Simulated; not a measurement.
The americium ion Am+, configuration [Rn] 5f7 7s1. All-electron calculation, scalar-relativistic Kohn-Sham, AM05, spin-polarised, spherical densities, finite nucleus; open shells are filled with parallel spins first (spin-orbit coupling, left out, can overturn this in heavy ions); Fermi nuclear charge, rms radius 5.9048 fm. Program: a radial shooting solver on a logarithmic mesh with Libxc functionals.

Normalised radial functions P(r) = r R(r), r in bohr:

| r | 6s down | 7s up | 5f down |
|---|---|---|---|
| 0.001888 | 0.1041 | 0.0358 | 0.0000 |
| 0.002579 | 0.1191 | 0.0410 | 0.0000 |
| 0.003552 | 0.1312 | 0.0452 | 0.0000 |
| 0.004891 | 0.1355 | 0.0467 | 0.0000 |
| 0.006682 | 0.1260 | 0.0434 | 0.0000 |
| 0.009203 | 0.0944 | 0.0325 | 0.0001 |
| 0.01267 | 0.0343 | 0.0118 | 0.0003 |
| 0.01731 | -0.0504 | -0.0174 | 0.0010 |
| 0.02384 | -0.1449 | -0.0499 | 0.0031 |
| 0.03257 | -0.2003 | -0.0690 | 0.0086 |
| 0.04486 | -0.1565 | -0.0538 | 0.0232 |
| 0.06177 | 0.0187 | 0.0066 | 0.0575 |
| 0.08439 | 0.2279 | 0.0785 | 0.1252 |
| 0.1162 | 0.2565 | 0.0880 | 0.2407 |
| 0.16 | -0.0429 | -0.0155 | 0.3805 |
| 0.2187 | -0.3710 | -0.1277 | 0.4565 |
| 0.3011 | -0.2088 | -0.0689 | 0.3437 |
| 0.4147 | 0.3794 | 0.1337 | -0.0200 |
| 0.5665 | 0.5157 | 0.1678 | -0.4935 |
| 0.7801 | -0.1823 | -0.0887 | -0.8403 |
| 1.074 | -0.9170 | -0.2977 | -0.8860 |
| 1.468 | -0.9538 | -0.1377 | -0.7156 |
| 2.021 | -0.5245 | 0.2764 | -0.4766 |
| 2.784 | -0.1606 | 0.5791 | -0.2709 |
| 3.803 | -0.0270 | 0.5710 | -0.1366 |
| 5.237 | -0.0019 | 0.3334 | -0.0574 |
| 7.212 | 0.0000 | 0.1101 | -0.0180 |
| 9.853 | 0.0000 | 0.0193 | -0.0038 |

6s down: eigenvalue -54.581 eV, 5 radial nodes at r = 0.0145, 0.0601, 0.155, 0.339, 0.731 bohr, <r> = 1.40 bohr, 90 % of the charge inside 1.99 bohr. 7s up: eigenvalue -9.481 eV, 6 radial nodes at r = 0.0145, 0.0601, 0.154, 0.337, 0.713, 1.65 bohr, <r> = 3.65 bohr, 90 % of the charge inside 5.25 bohr. 5f down (empty): eigenvalue -6.349 eV, 1 radial node at r = 0.409 bohr, <r> = 1.40 bohr, 90 % of the charge inside 2.35 bohr.

Time and hardware: the calculation behind this needed 0.39 s of wall time on one thread (processor not recorded).
